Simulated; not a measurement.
Reactions of `C[CH](C)[Al]([Cl])[CH](C)C`.

Computed with an electronic-structure code on PBE0-D4/def2-TZVP structures; ΔE is electronic, products minus reactants. CBS: MP2 limit from def2 TZ/QZ plus the TZ coupled-cluster correction, frozen cores. This one scheme is used for every species. def2 core potentials past Kr. For I, Sn outer-core shells are correlated without core-valence functions, which leaves a few kJ/mol of doubt a bond. Each species was taken in one conformer, which may not be the lowest.

```tsv
reaction	CCSD(T)/CBS(def2) (kJ/mol)
`C[CH](C)[Al]([Cl])[CH](C)C` + `[NH2][Sn]([Cl])([Cl])[Cl]` → `CC(C)[NH][Sn]([Cl])([Cl])[Cl]` + `C[CH](C)[AlH][Cl]`	?
`C[CH](C)[Al]([Cl])[CH](C)C` + CH₃SH → `CSC(C)C` + `C[CH](C)[AlH][Cl]`	18
`C[CH](C)[Al]([Cl])[CH](C)C` + HI → `CC(C)I` + `C[CH](C)[AlH][Cl]`	9
`C[CH](C)[Al]([Cl])[CH](C)C` + `OB(O)F` → `CC(C)OB(O)F` + `C[CH](C)[AlH][Cl]`	49
```

Fill in the missing values. (Estimate.)

The program gave: `C[CH](C)[Al]([Cl])[CH](C)C` + `[NH2][Sn]([Cl])([Cl])[Cl]` → `CC(C)[NH][Sn]([Cl])([Cl])[Cl]` + `C[CH](C)[AlH][Cl]`: +33.8 kJ/mol.

Largest T1 diagnostic: 0.012, for `OB(O)F`.

Wall-clock times of runs on species here: PBE0-D4/def2-TZVP vibrational analysis (8 runs), 3.6 s to 8.9 min each. They ran on 2 to 4 threads of various AMD EPYC, Arm Neoverse and Intel Xeon processors (where recorded), plus one NVIDIA H100 GPU for one of the runs. Some shared hosts and GPUs; development build.
